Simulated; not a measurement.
Gas-phase electronic energies from the program, PBE0-D4/def2-TZVP geometries. CBS: MP2 limit from def2 TZ/QZ plus the TZ coupled-cluster correction, frozen cores. Functionals use def2-TZVPP. B3LYP here is the variant with VWN-RPA as its local correlation; programs differ in this. For Ge outer-core shells are correlated without core-valence functions, which leaves a few kJ/mol of doubt a bond. Scalar relativity is left out up to krypton. Each species was taken in one conformer, which may not be the lowest.

Consider the redistribution: `C[Si](O)(F)S` + `[CH3][GeH]([NH2])[F]` → `C[Si](O)(F)F` + `[CH3][GeH]([NH2])[SH]`.

Q: Is it downhill or uphill in electronic energy at CCSD(T)/CBS, and by how much? (Best estimate.)

A: Computed: Downhill: ΔE = -72.8 kJ/mol.

Q: What do these levels give: PBE0-D4, B3LYP-D4, B2PLYP, r2SCAN, PBE0, MP2/def2-TZVPP, SCS-MP2/def2-TZVPP, CCSD/def2-TZVPP, CCSD(T)/def2-TZVPP, HF/def2-QZVPP, SCS-MP2/def2-QZVPP, MP2/CBS(def2)? (An estimate is asked.)

A: The calculation gave: PBE0-D4 -67.4, B3LYP-D4 -68.7, B2PLYP -70.3, r2SCAN -68.2, PBE0 -67.4, MP2/def2-TZVPP -73.9, SCS-MP2/def2-TZVPP -72.7, CCSD/def2-TZVPP -75.0, CCSD(T)/def2-TZVPP -73.5, HF/def2-QZVPP -77.1, SCS-MP2/def2-QZVPP -72.2, MP2/CBS(def2) -73.1 kJ/mol.

Largest T1 diagnostic among the species: 0.011.

From PBE to PBE0 (25 % exact exchange), in def2-TZVPP and without D4, ΔE moves by −5.6 kJ/mol.

Wall-clock times of runs on species here (9 to 11 atoms): PBE0-D4/def2-TZVPP single point (4 runs), 2 to 3.4 s each; MP2/def2-QZVPP single point (4 runs), 12 to 25 s each; PBE0-D4/def2-TZVP relaxation (4 runs), 17 to 33 s each; CCSD(T)/def2-TZVPP single point (4 runs), 73 s to 3.2 min each. They ran on 4 threads of various AMD EPYC and Arm Neoverse processors. The hosts were shared, and the program was a development build.
